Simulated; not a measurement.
A nudged elastic band was laid between two geometries of C$_{3}$H$_{9}$B (13 atoms, charge 0, multiplicity 1).

Level of theory: RKS PBE/6-31G*.

```yaml
movable_images: 5
climbing_image: yes
spring: 20.0 eV/Å²
optimiser: quadratic models (default)
start_path: through a guess of the saddle point
force_threshold: 0.05 eV/Å
iteration_limit: 60
end_points: relaxed
```

Image 0:

```xyz
13
Properties=species:S:1:pos:R:3
B -0.005 -0.010 0.002
C 1.299 0.574 0.682
C -1.345 -0.121 0.834
H -1.239 0.016 1.924
C 0.039 -0.465 -1.513
H 1.705 -0.217 1.347
H 2.110 0.860 -0.009
H 1.083 1.425 1.355
H -2.023 0.682 0.474
H -1.893 -1.062 0.640
H 0.256 0.415 -2.151
H -0.878 -0.944 -1.897
H 0.890 -1.152 -1.689
```

Image 6:

```xyz
13
Properties=species:S:1:pos:R:3
B -1.228 -0.403 -0.786
C 1.742 0.753 1.567
C -2.134 -0.139 0.244
H 0.738 0.359 1.342
C -0.252 -0.716 -1.930
H 2.450 -0.081 1.683
H 2.077 1.406 0.746
H 1.709 1.335 2.501
H -2.304 0.872 0.633
H -2.732 -0.921 0.727
H -0.374 -0.016 -2.776
H -0.500 -1.721 -2.325
H 0.809 -0.729 -1.625
```

Q: Which bonds break or form, and what moves?

A: Bonds broken: B1–C2, C3–H4. Bonds formed: C2–H4. C3H9B becomes C2H5B + CH4.

Q: Give the energies along the band, and the barrier.

A: The run converged. The highest image is number 3 of 0 to 6, 2.65 eV above the first end and 0.70 eV above the last; the last end lies 1.96 eV above the first. Neighbouring images differ by up to 2.6 eV, so the band resolves the path poorly. Another band between the same ends (5 images) ends at a top of the same energy, where a vibrational analysis finds 1 clearly imaginary mode. The orbitals stay closed-shell, which can raise the energy where a bond breaks towards radicals; this wasn't checked here.

| image | path coordinate (Å) | energy (eV) | B1–C2 (Å) | C3–H4 (Å) | C2–H4 (Å) |
| --- | --- | --- | --- | --- | --- |
| 0 | 0.00 | 0.00 | 1.58 | 1.10 | 2.88 |
| 1 | 1.86 | 0.00 | 1.58 | 1.11 | 3.01 |
| 2 | 3.73 | 0.02 | 1.59 | 1.11 | 3.14 |
| 3 | 5.59 | 2.65 | 1.80 | 1.84 | 1.38 |
| 4 | 7.00 | 2.04 | 2.92 | 2.59 | 1.10 |
| 5 | 8.40 | 1.97 | 3.62 | 3.05 | 1.10 |
| 6 | 9.80 | 1.96 | 3.96 | 3.11 | 1.10 |

Q: What is the geometry of the highest image?

A: 
```xyz
13
Properties=species:S:1:pos:R:3
B -0.328 -0.017 -0.098
C 1.073 0.632 0.836
C -1.600 0.096 0.599
H 0.120 -0.342 1.072
C 0.127 -0.661 -1.471
H 1.969 -0.008 0.881
H 1.267 1.420 0.088
H 0.902 1.127 1.805
H -1.716 0.528 1.602
H -2.540 -0.297 0.186
H 0.580 0.086 -2.150
H -0.734 -1.102 -2.005
H 0.880 -1.461 -1.343
```

The run took 2.4 min on 2 threads of Arm Neoverse V1, on a shared host, peak memory 0.12 GiB.
